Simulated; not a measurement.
Someone proposes this structure and relaxes it. CH8NSi2 (charge +1), drawn as [CH2+][Si@@H](N)[SiH3].

```xyz
12

N     -1.2906     1.2771     0.6625
Si     1.7142     0.0531     0.0757
C     -1.1998    -1.4788    -0.4272
Si    -0.4424     0.1985    -0.4857
H     -0.8036     2.2003     0.6250
H     -1.1286     0.8891     1.6186
H      2.3204     1.3920     0.0322
H      2.4064    -0.8343    -0.8704
H      1.8254    -0.4937     1.4360
H     -1.6379    -1.9073    -1.3217
H     -1.2048    -2.0382     0.5017
H     -0.5586     0.7422    -1.8468
```
Charge +1, spin multiplicity 1.

Level of theory: PBE-D3(BJ)/def2-TZVP, restricted.

After 21 energy evaluations the energy has fallen by 3.30 eV and it rearranges. Against the intended bonding: Newly counted as bonds: Si2–C3 (3.33 → 1.90 Å). The end point (C1): minimum.

Final geometry:
```xyz
12

N     -1.2763     1.5284     0.7532
Si     1.4916    -0.8507    -0.0361
C     -0.3669    -1.2059    -0.2529
Si    -0.6376     0.5939    -0.4706
H     -1.3969     2.5365     0.6723
H     -1.5161     1.1765     1.6774
H      1.3463     0.6987    -0.2817
H      2.3836    -1.3359    -1.1168
H      1.9616    -0.9534     1.3666
H     -0.6038    -1.7907    -1.1513
H     -0.8439    -1.6531     0.6278
H     -0.5416     1.2556    -1.7878
```

Another start of this set ends 0.051 eV lower at this level (C[SiH2][SiH]=[NH2+]; C1). Bonds are judged by distance (1.2 times the sum of covalent radii, 1.32 for bridging hydrogen, 1.5 where pieces are held stiffly; atoms across a flat four-ring of two O, N, S or halogen bridges, and doubly bridged s-block atoms, are not joined).
